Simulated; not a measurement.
Calculated with an electronic-structure code (gas phase, PBE0-D4/def2-TZVP geometries, no zero-point term in ΔE). CCSD(T)/CBS adds triple-zeta CCSD(T) − MP2 to the extrapolated MP2 energy (def2 sets, frozen cores). DFT in def2-TZVPP. B3LYP here is the variant with VWN-RPA as its local correlation; programs differ in this. Elements past krypton have def2 core potentials. For Sb outer-core shells are correlated without core-valence functions, which leaves a few kJ/mol of doubt a bond. Each species was taken in one conformer, which may not be the lowest.

Consider the formal exchange of groups at the Sb–N bond: `[NH2][SbH][OH]` + `OC(=S)N[SiH3]` → `[OH][SbH][NH][SiH3]` + `NC(O)=S`.

```
   level  ΔE (kJ/mol)
B3LYP-D4         -9.0
     PBE         -6.0
```

**Question.** What does CCSD(T)/CBS give? (An estimate is asked.)

**Answer.** The calculation gave: -6.3 kJ/mol. The listed levels differ from it by -2.7, 0.3 kJ/mol.

Largest T1 diagnostic among the species: 0.016.

In def2-TZVPP, CCSD(T) changes the Hartree–Fock value by +6.5 kJ/mol (the triples alone add +1.3 kJ/mol) and MP2 changes it by +5.9 kJ/mol.

CCSD(T)/CBS has its own doubt, a few kJ/mol and more with outer-core shells, so smaller differences from it don't rank the levels.

Wall times of runs on species here (7 to 10 atoms): PBE0-D4/def2-TZVPP single point (4 runs), 2.4 to 4.9 s each; CCSD(T)/def2-TZVPP single point (4 runs), 47 s to 4.9 min each. They ran on 2 to 4 threads of Arm Neoverse N1 or Arm Neoverse V1. The hosts were shared with other jobs. The program was a development build.
